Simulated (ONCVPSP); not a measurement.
## Building the ONCV potential for In (LDA (Perdew-Wang 92), scalar-relativistic).

```
Element                 : indium (In)
Generator               : ONCVPSP 4.0.1
Type                    : optimised norm-conserving Vanderbilt (ONCV)
Functional              : LDA (Perdew-Wang 92)
Relativity              : scalar-relativistic
Frozen core             : [Kr]
Valence charge          : 13
Reference configuration : 4d10 5s1 5p2
Partial waves           : 5s: rc 1.70 bohr, ncon 4, nbas 7, qcut 4.6 1/bohr, 1 projector; 5p: rc 2.00 bohr, ncon 4, nbas 9, qcut 3.6 1/bohr, 2 projectors, debl 1.6 Ha; 4d: rc 1.60 bohr, ncon 4, nbas 9, qcut 7.8 1/bohr, 1 projector
Local potential         : polynomial inside 1.05 bohr (lpopt 5, dvloc0 0 Ha)
Core correction         : Teter function, fcfact 2.25, rcfact 1.65
```

All-electron outer shells of the reference configuration (LDA (PZ), scalar-relativistic, ld1.x):

```json
{"shell": "4s", "level (eV)": "-121.12", "outermost node (bohr)": "0.41", "outermost maximum (bohr)": "0.77"}
{"shell": "4p", "level (eV)": "-79.71", "outermost node (bohr)": "0.42", "outermost maximum (bohr)": "0.82"}
{"shell": "4d", "level (eV)": "-20.31", "outermost node (bohr)": "0.40", "outermost maximum (bohr)": "0.94"}
{"shell": "5s", "level (eV)": "-9.48", "outermost node (bohr)": "1.02", "outermost maximum (bohr)": "2.11"}
{"shell": "5p", "level (eV)": "-3.40", "outermost node (bohr)": "1.14", "outermost maximum (bohr)": "2.74"}
```

Question: Does this generation succeed?

Answer: No. ONCVPSP 4.0.1 stopped with "optimize: ERROR ps0norm > uunorm, code will stop": the continuity conditions at rc already need more norm inside rc than the all-electron wave has, so norm conservation cannot be met. It happened in the s channel.

Run time: the ONCVPSP run behind this lasted 0.29 s of wall time on one thread (processor not recorded).
